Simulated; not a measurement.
Reaction (formal exchange of groups at the Si–N bond): `C[N]([SiH3])[GeH3]` + `CB(O)[SiH3]` → `CB(O)[SiH2][SiH3]` + `C[NH][GeH3]`

Program: an electronic-structure code. Geometries: PBE0-D4/def2-TZVP. ΔE: electronic, gas phase. CBS: MP2 limit from def2 TZ/QZ plus the TZ coupled-cluster correction, frozen cores. Functionals use def2-TZVPP. For Ge outer-core shells are correlated without core-valence functions, which leaves a few kJ/mol of doubt a bond. Scalar relativity is left out up to krypton. One conformer a species, not always the lowest.

```tsv
level	ΔE (kcal/mol)
B2PLYP	11.4
MP2/CBS(def2)	13.2
```

**Question.** What does CCSD(T)/CBS give? (An estimate is asked.)

**Answer.** The program gave: +11.3 kcal/mol. The listed levels differ from it by 0.1, 1.9 kcal/mol.

Largest T1 diagnostic among the species: 0.014.

The D4 term adds +1.0 kcal/mol with B3LYP and +0.5 kcal/mol with PBE0; it sums over pairs of atoms, weighted by their polarisabilities, and B3LYP, whose exchange is more repulsive, gets the larger term. From PBE to PBE0 (25 % exact exchange), in def2-TZVPP and without D4, ΔE moves by +1.5 kcal/mol.

B3LYP here is the variant with VWN-RPA as its local correlation; programs differ in this.

CCSD(T)/CBS has its own doubt, a few kJ/mol and more with outer-core shells, so smaller differences from it don't rank the levels.

Wall times of runs on species here (10 to 14 atoms): PBE0-D4/def2-TZVPP single point (4 runs), 3 to 20 s each; CCSD(T)/def2-TZVPP single point (4 runs), 2.7 to 8.2 min each. They ran on 2 to 4 threads of various AMD EPYC and Intel Xeon processors (where recorded). Some hosts were shared, so the times are rough. The program was a development build.
